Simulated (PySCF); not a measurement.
**B(SbMe3)H3: computed shieldings and shifts**

B(SbMe3)H3, C3H12BSb, point group C3.

Cartesian coordinates in Å; atom numbers follow the order of the lines, from 1:
```xyz
17

B     0.0194    0.0148   -2.4512
Sb   -0.0038   -0.0025   -0.2138
C     1.1401    1.5018    0.7946
C    -1.8877    0.2391    0.7779
C     0.7197   -1.7559    0.7825
H     1.0448    1.3898    1.8836
H     0.7778    2.4938    0.4916
H     2.1956    1.4075    0.5043
H    -2.3246    1.2060    0.4922
H    -2.5686   -0.5634    0.4619
H    -1.7531    0.2015    1.8678
H     0.1164   -2.6212    0.4751
H     1.7641   -1.9324    0.4915
H     0.6558   -1.6290    1.8721
H     1.2089   -0.0899   -2.7063
H    -0.4764    1.0976   -2.7201
H    -0.6570   -0.9582   -2.7435
```

GIAO calculations in PySCF 2.14.0 with density-fitted response routines on the PBE0-D3(BJ)/def2-SVP structure: isolated species, scalar relativity only through the core potential, equivalent atoms averaged; basis pcSseg-1 (def2-TZVP on Sb).

Q: Give the isotropic shieldings (ppm) with KT2, PBE0.

A: 
| atoms | environment | KT2 | PBE0 |
| --- | --- | --- | --- |
| C3/C4/C5 | carbon bonded to Sb, 3 H | 177.7 | 180.3 |
| B1 | boron bonded to Sb, 3 H | 140.9 | 142.4 |
| H15/H16/H17 | hydrogen on a boron bonded to Sb | 29.85 | 30.05 |
| H6/H7/H8/H9/H10/H11/H12/H13/H14 | hydrogen on a carbon bonded to Sb | 30.40 | 30.52 |
| HOMO–LUMO gap (eV) | – | 5.98 | 7.97 |

Q: And the chemical shifts, against references computed in the same way?

A: 
| atoms | nucleus, reference | KT2 | PBE0 |
| --- | --- | --- | --- |
| C3/C4/C5 | 13C, TMS | 5.5 | 4.1 |
| B1 | 11B, BF3·OEt2 | -41.0 | -41.7 |
| H15/H16/H17 | 1H, TMS | 1.33 | 1.22 |
| H6/H7/H8/H9/H10/H11/H12/H13/H14 | 1H, TMS | 0.78 | 0.75 |

Q: Which part of the shielding of C3/C4/C5 depends on the functional?

A: Diamagnetic: KT2 254, PBE0 252 ppm; paramagnetic: KT2 -76, PBE0 -72 ppm.

Sb is described by an effective core potential, so it has no shielding of its own here; spin–orbit effects on the atoms bonded to it, which can be large, are absent, and the values of these neighbours are rough.

Wall time of the runs with 17 atoms in the input: PBE0/pcSseg-1 Sb:def2-TZVP NMR shielding, 35 s; KT2/pcSseg-1 Sb:def2-TZVP NMR shielding, 36 s. They ran on one thread of Arm Neoverse V1. The times give a sense of scale, and aren't a controlled comparison. The hosts were shared with other jobs.
